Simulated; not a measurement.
`CB[SiH](C)F` → `CBC` + `F[SiH]`  (silylene formation by 1,1-elimination)

Calculated with an electronic-structure code (gas phase, PBE0-D4/def2-TZVP geometries, no zero-point term in ΔE). CBS: MP2 limit from def2 TZ/QZ plus the TZ coupled-cluster correction, frozen cores. This one scheme is used for every species. DFT in def2-TZVPP. B3LYP here is the variant with VWN-RPA as its local correlation; programs differ in this. Each species was taken in one conformer, which may not be the lowest.

`CB[SiH](C)F`:

Z-matrix (Å, degrees):
```
C
B 1 1.554
H 1 1.104 2 104.0
H 1 1.094 2 113.5 3 -113.2
H 1 1.092 2 116.9 3 117.4
Si 2 2.014 1 121.1 3 -103.3
H 2 1.201 1 117.9 3 75.0
F 6 1.613 2 112.2 1 169.8
C 6 1.868 2 111.3 1 -69.1
H 6 1.494 2 110.1 1 51.9
H 9 1.094 6 110.3 2 60.0
H 9 1.092 6 111.4 2 -60.1
H 9 1.092 6 110.6 2 179.5
```

`CBC`:

Cartesian coordinates in Å:
```
C -0.016 -0.627 -1.231
B 0.159 -0.454 0.307
C -0.079 0.893 1.052
H -0.986 -1.134 -1.362
H 0.718 -1.298 -1.684
H -0.067 0.305 -1.799
H 0.499 -1.412 0.954
H -0.523 0.775 2.044
H -0.632 1.644 0.484
H 0.926 1.308 1.235
```

`F[SiH]`:

Cartesian coordinates in Å:
```
F -0.206 0.684 1.015
Si 0.628 0.166 -0.264
H -0.422 -0.850 -0.751
```

```tsv
level	ΔE (kcal/mol)	difference from CCSD(T)/CBS
PBE-D4	42.8	0.5
r2SCAN-D4	46.7	4.4
PBE0-D4	45.4	3.1
B3LYP-D4	40.5	-1.8
ωB97X-V	44.4	2.1
ωB97M-V	39.6	-2.7
B2PLYP	39.8	-2.5
PBE	40.7	-1.6
r2SCAN	46.2	3.9
PBE0	43.5	1.2
B3LYP	37.2	-5.1
HF/def2-TZVPP	38.4	-3.9
MP2/def2-TZVPP	43.9	1.6
SCS-MP2/def2-TZVPP	41.5	-0.8
CCSD/def2-TZVPP	40.3	-2.0
CCSD(T)/def2-TZVPP	41.0	-1.3
HF/def2-QZVPP	38.2	-4.1
MP2/def2-QZVPP	44.6	2.3
SCS-MP2/def2-QZVPP	42.3	0.0
HF/CBS(def2)	38.2	-4.1
MP2/CBS(def2)	45.2	2.9
CCSD/CBS(def2)	41.6	-0.7
CCSD(T)/CBS	42.3	0
```

Largest T1 diagnostic among the species: 0.015.

The D4 term adds +3.3 kcal/mol with B3LYP and +1.8 kcal/mol with PBE0; it sums over pairs of atoms, weighted by their polarisabilities, and B3LYP, whose exchange is more repulsive, gets the larger term. In def2-TZVPP, CCSD(T) changes the Hartree–Fock value by +2.6 kcal/mol (the triples alone add +0.7 kcal/mol) and MP2 changes it by +5.5 kcal/mol.

CCSD(T)/CBS has its own doubt, a few kJ/mol and more with outer-core shells, so smaller differences from it don't rank the levels.

Wall times of runs on species here (3 to 13 atoms): PBE-D4/def2-TZVPP single point (3 runs), 0.45 to 2.8 s each on 2 to 4 threads; r2SCAN-D4/def2-TZVPP single point (3 runs), 1 to 5.5 s each on 2 to 4 threads; CCSD(T)/def2-QZVPP single point, 4.4 s on 2 threads; wB97M-V/def2-TZVPP single point (3 runs), 1.6 to 14 s each on 2 to 4 threads; PBE0-D4/def2-TZVP relaxation (3 runs), 3 to 77 s each on 2 to 4 threads; PBE0-D4/def2-TZVP vibrational analysis (2 runs), 3.7 to 88 s each on 2 threads. The processor was Arm Neoverse V1 (where recorded). Some hosts were shared, and the program was a development build.
